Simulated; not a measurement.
A set of 12 reactions (atomization), with CCSD(T)/CBS values in kJ/mol:

| reaction | ΔE |
| --- | --- |
| `N#[C][GeH]([C]#N)[C]#N` → 3 C• + Ge• + H• + 3 N• | 3745.5 |
| `C1=N[AsH]O1` → As• + C• + 2 H• + N• + O• | 2151.5 |
| `C[O][Ga]([SH])[Br]` → Br• + C• + Ga• + 4 H• + O• + S• | 3016.4 |
| `C=CN([SiH3])C(C)(C)C` → 6 C• + 15 H• + N• + Si• | 8914.6 |
| `C[O][Ga][O]C`• → 2 C• + Ga• + 6 H• + 2 O• | 3942.9 |
| `C#C[Si](C)(Cl)Cl` → 3 C• + 2 Cl• + 4 H• + Si• | 4029.5 |
| `Cl[Si](Cl)(Cl)[GeH]([Si](Cl)(Cl)Cl)[Si](Cl)(Cl)Cl` → 9 Cl• + Ge• + H• + 3 Si• | 4565.5 |
| `CN(C)N[SiH3]` → 2 C• + 10 H• + 2 N• + Si• | 5178.2 |
| `[CH3][GeH]([OH])[Cl]` → C• + Cl• + Ge• + 5 H• + O• | 3099.9 |
| `FC(F)C(F)(F)CC(F)(F)F` → 4 C• + 7 F• + 3 H• | 5816.0 |
| `CCP(C(C)(C)C)C(C)(C)C` → 10 C• + 23 H• + P• | 13359.1 |
| `[CH3][Sb]1[CH2][GaH]1` → 2 C• + Ga• + 6 H• + Sb• | 3143.3 |

Program: an electronic-structure code. Geometries: PBE0-D4/def2-TZVP. ΔE: electronic, gas phase. CBS: MP2 limit from def2 TZ/QZ plus the TZ coupled-cluster correction, frozen cores. This one scheme is used for every species, atoms too. For atomizations the MP2-based limit and the directly extrapolated one differ by several kJ/mol either way, and by 10 to 25 for some Ge, Se and Sn compounds, so smaller differences from it don't rank the levels. DFT in def2-TZVPP. B3LYP here is the variant with VWN-RPA as its local correlation; programs differ in this. HSE06 is defined as in plane-wave codes. No spin–orbit coupling; open shells (•) take unrestricted orbitals. Spin–orbit coupling would lower the free atoms: a little for C, Cl, F, O, S, Si; clearly for Br, Ga, Ge. Elements past krypton have def2 core potentials. For As, Br, Ga, Ge, Sb outer-core shells are correlated without core-valence functions, so the limit isn't a true one: a few kJ/mol of doubt a bond, and 10 to 20 or more in all where bonds break to atoms. Scalar relativity is left out up to krypton. Each species was taken in one conformer, which may not be the lowest.

Give the mean, mean absolute and largest difference (level minus CCSD(T)/CBS, kJ/mol) for: LDA (SPW92), PBE-D4, CAM-B3LYP-D4, PBE-QIDH, B3LYP, HSE06, CAM-B3LYP, MP2/def2-SVP, HF/def2-TZVPP, MP2/def2-TZVPP, CCSD/def2-TZVPP, MP2/def2-QZVPP, SCS-MP2/def2-QZVPP, MP2/CBS(def2). (Best estimate.)

The calculation gave: 
```json
{"level": "LDA (SPW92)", "mean": "778.7", "mean absolute": "778.7", "largest": "1780.5"}
{"level": "PBE-D4", "mean": "120.5", "mean absolute": "120.5", "largest": "277.6"}
{"level": "CAM-B3LYP-D4", "mean": "4.3", "mean absolute": "39.1", "largest": "-115.6"}
{"level": "PBE-QIDH", "mean": "-23.1", "mean absolute": "25.3", "largest": "-55.6"}
{"level": "B3LYP", "mean": "-83.5", "mean absolute": "83.5", "largest": "-300.8"}
{"level": "HSE06", "mean": "-11.7", "mean absolute": "24.3", "largest": "-65.2"}
{"level": "CAM-B3LYP", "mean": "-32.2", "mean absolute": "42.1", "largest": "-223.8"}
{"level": "MP2/def2-SVP", "mean": "-208.6", "mean absolute": "208.6", "largest": "-475.6"}
{"level": "HF/def2-TZVPP", "mean": "-1457.1", "mean absolute": "1457.1", "largest": "-3333.0"}
{"level": "MP2/def2-TZVPP", "mean": "-24.1", "mean absolute": "61.9", "largest": "-167.5"}
{"level": "CCSD/def2-TZVPP", "mean": "-225.3", "mean absolute": "225.3", "largest": "-448.8"}
{"level": "MP2/def2-QZVPP", "mean": "54.5", "mean absolute": "63.9", "largest": "188.9"}
{"level": "SCS-MP2/def2-QZVPP", "mean": "18.5", "mean absolute": "25.5", "largest": "119.6"}
{"level": "MP2/CBS(def2)", "mean": "109.8", "mean absolute": "109.8", "largest": "254.4"}
```

The largest T1 diagnostic in the set is 0.017, for `C[O][Ga][O]C`• (customary mark 0.045).

CCSD(T)/CBS is a level of theory with its own doubt, and the functionals carry their triple-zeta basis error, so these figures describe this set and don't rank the functionals.

Wall times of runs on species here (6 to 34 atoms): PBE-D4/def2-TZVPP single point (12 runs), 1.9 to 12 s each on 2 to 11 threads, plus one NVIDIA H100 GPU for 4 of the runs; CAM-B3LYP-D4/def2-TZVPP single point (12 runs), 2.3 to 38 s each on 2 to 11 threads, plus one NVIDIA H100 GPU for 4 of the runs; CCSD(T)/def2-SVP single point (12 runs), 3.1 to 17 s each on 2 to 11 threads, plus one NVIDIA H100 GPU for 6 of the runs; MP2/def2-QZVPP single point (12 runs), 6 to 35 s each on 2 to 11 threads, plus one NVIDIA H100 GPU for 6 of the runs; PBE0-D4/def2-TZVP relaxation (12 runs), 18 s to 1.9 min each on 2 to 11 threads, plus one NVIDIA H100 GPU for 6 of the runs; PBE0-D4/def2-TZVP vibrational analysis (10 runs), 69 s to 3.4 min each on 2 to 11 threads, plus one NVIDIA H100 GPU for 4 of the runs. They ran on AMD EPYC 7R13 or Arm Neoverse V2. The hosts and some GPUs were shared, and the program was a development build.
